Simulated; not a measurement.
Reaction (cleavage of the Si–Si bond): `C[SiH2][SiH](C)F` + `CCO` → `CCO[SiH](C)F` + `C[SiH3]`

Calculated with an electronic-structure code (gas phase, PBE0-D4/def2-TZVP geometries, no zero-point term in ΔE). CCSD(T)/CBS adds triple-zeta CCSD(T) − MP2 to the extrapolated MP2 energy (def2 sets, frozen cores). This one scheme is used for every species. DFT in def2-TZVPP. B3LYP here is the variant with VWN-RPA as its local correlation; programs differ in this. Each species was taken in one conformer, which may not be the lowest.

```json
{"level": "PBE-D4", "ΔE (kcal/mol)": "-24.8", "difference from CCSD(T)/CBS": "6.0"}
{"level": "r2SCAN-D4", "ΔE (kcal/mol)": "-29.8", "difference from CCSD(T)/CBS": "1.0"}
{"level": "PBE0-D4", "ΔE (kcal/mol)": "-26.7", "difference from CCSD(T)/CBS": "4.1"}
{"level": "B3LYP-D4", "ΔE (kcal/mol)": "-30.5", "difference from CCSD(T)/CBS": "0.3"}
{"level": "ωB97X-V", "ΔE (kcal/mol)": "-30.2", "difference from CCSD(T)/CBS": "0.6"}
{"level": "ωB97M-V", "ΔE (kcal/mol)": "-31.7", "difference from CCSD(T)/CBS": "-0.9"}
{"level": "B2PLYP", "ΔE (kcal/mol)": "-31.8", "difference from CCSD(T)/CBS": "-1.0"}
{"level": "PBE", "ΔE (kcal/mol)": "-24.8", "difference from CCSD(T)/CBS": "6.0"}
{"level": "r2SCAN", "ΔE (kcal/mol)": "-29.8", "difference from CCSD(T)/CBS": "1.0"}
{"level": "PBE0", "ΔE (kcal/mol)": "-26.7", "difference from CCSD(T)/CBS": "4.1"}
{"level": "B3LYP", "ΔE (kcal/mol)": "-30.5", "difference from CCSD(T)/CBS": "0.3"}
{"level": "HF/def2-TZVPP", "ΔE (kcal/mol)": "-35.9", "difference from CCSD(T)/CBS": "-5.1"}
{"level": "MP2/def2-TZVPP", "ΔE (kcal/mol)": "-32.8", "difference from CCSD(T)/CBS": "-2.0"}
{"level": "SCS-MP2/def2-TZVPP", "ΔE (kcal/mol)": "-33.3", "difference from CCSD(T)/CBS": "-2.5"}
{"level": "CCSD/def2-TZVPP", "ΔE (kcal/mol)": "-31.8", "difference from CCSD(T)/CBS": "-1.0"}
{"level": "CCSD(T)/def2-TZVPP", "ΔE (kcal/mol)": "-31.2", "difference from CCSD(T)/CBS": "-0.4"}
{"level": "HF/def2-QZVPP", "ΔE (kcal/mol)": "-36.2", "difference from CCSD(T)/CBS": "-5.4"}
{"level": "MP2/def2-QZVPP", "ΔE (kcal/mol)": "-32.7", "difference from CCSD(T)/CBS": "-1.9"}
{"level": "SCS-MP2/def2-QZVPP", "ΔE (kcal/mol)": "-33.2", "difference from CCSD(T)/CBS": "-2.4"}
{"level": "HF/CBS(def2)", "ΔE (kcal/mol)": "-36.3", "difference from CCSD(T)/CBS": "-5.5"}
{"level": "MP2/CBS(def2)", "ΔE (kcal/mol)": "-32.4", "difference from CCSD(T)/CBS": "-1.6"}
{"level": "CCSD/CBS(def2)", "ΔE (kcal/mol)": "-31.4", "difference from CCSD(T)/CBS": "-0.6"}
{"level": "CCSD(T)/CBS", "ΔE (kcal/mol)": "-30.8", "difference from CCSD(T)/CBS": "0"}
```

Largest T1 diagnostic among the species: 0.011.

In def2-TZVPP, CCSD(T) changes the Hartree–Fock value by +4.7 kcal/mol (the triples alone add +0.6 kcal/mol) and MP2 changes it by +3.1 kcal/mol. From PBE to PBE0 (25 % exact exchange), in def2-TZVPP and without D4, ΔE moves by −1.9 kcal/mol.

CCSD(T)/CBS has its own doubt, a few kJ/mol and more with outer-core shells, so smaller differences from it don't rank the levels.

Wall-clock times of runs on species here (8 to 15 atoms): PBE-D4/def2-TZVPP single point (4 runs), 0.75 to 4.5 s each on 2 to 4 threads, plus one NVIDIA H100 GPU for one of the runs; B3LYP-D4/def2-TZVPP single point (4 runs), 0.9 to 5.5 s each on 2 to 4 threads, plus one NVIDIA H100 GPU for one of the runs; B97M-V/def2-TZVPP single point (3 runs), 2.5 to 5.5 s each on 2 to 4 threads; wB97M-V/def2-TZVPP single point (4 runs), 2.7 to 11 s each on 2 to 4 threads, plus one NVIDIA H100 GPU for one of the runs; MP2/def2-QZVPP single point (3 runs), 4.4 to 15 s each on 2 to 4 threads, plus one NVIDIA H100 GPU for one of the runs; PBE0-D4/def2-TZVP vibrational analysis (3 runs), 18 s to 1.8 min each on 2 to 4 threads. They ran on various AMD EPYC and Arm Neoverse processors (where recorded). Some hosts and some GPUs were shared, and the program was a development build.
